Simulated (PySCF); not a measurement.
def2 core potentials replace the inner electrons of Te. The geometry has C5v symmetry (within 0.05 Å) and had no frequency check at the DFT level, so a distortion to lower symmetry isn't ruled out.

Z-matrix (Å, degrees):
```
B
H 1 1.2000
B 1 1.7797 2 121.18
H 3 1.2006 1 123.58 2 0.00
B 3 1.7595 4 117.01 1 -142.05
H 5 1.1996 3 125.77 4 -2.11
B 5 1.7595 6 125.77 3 -77.64
H 7 1.2006 5 117.01 6 2.12
B 7 1.7594 8 117.01 5 75.91
H 9 1.1996 7 125.78 8 -2.12
B 9 1.7594 10 125.78 7 -77.65
H 11 1.2006 9 117.01 10 2.12
B 11 1.7595 12 117.01 9 75.91
H 13 1.1996 11 125.77 12 -2.12
B 13 1.7595 14 125.77 11 -77.64
H 15 1.2006 13 117.01 14 2.11
B 3 1.7596 4 117.01 5 -75.90
H 17 1.1996 3 125.77 4 2.11
B 17 1.7594 18 125.77 3 77.65
H 19 1.2006 17 117.01 18 -2.12
B 19 1.7594 20 117.01 17 -75.90
H 21 1.1996 19 125.77 20 2.12
Te 13 2.3013 14 108.33 11 141.18
```
Charge 0, multiplicity 1.

Q: Predict the total energy, HOMO and LUMO from PBE-D3(BJ)/def2-SVPD // PBE0-D3(BJ)/def2-SVP (PySCF).

A: 
```yaml
total_energy: -547.5674 Ha
HOMO: -7.62 eV
LUMO: -3.22 eV
```
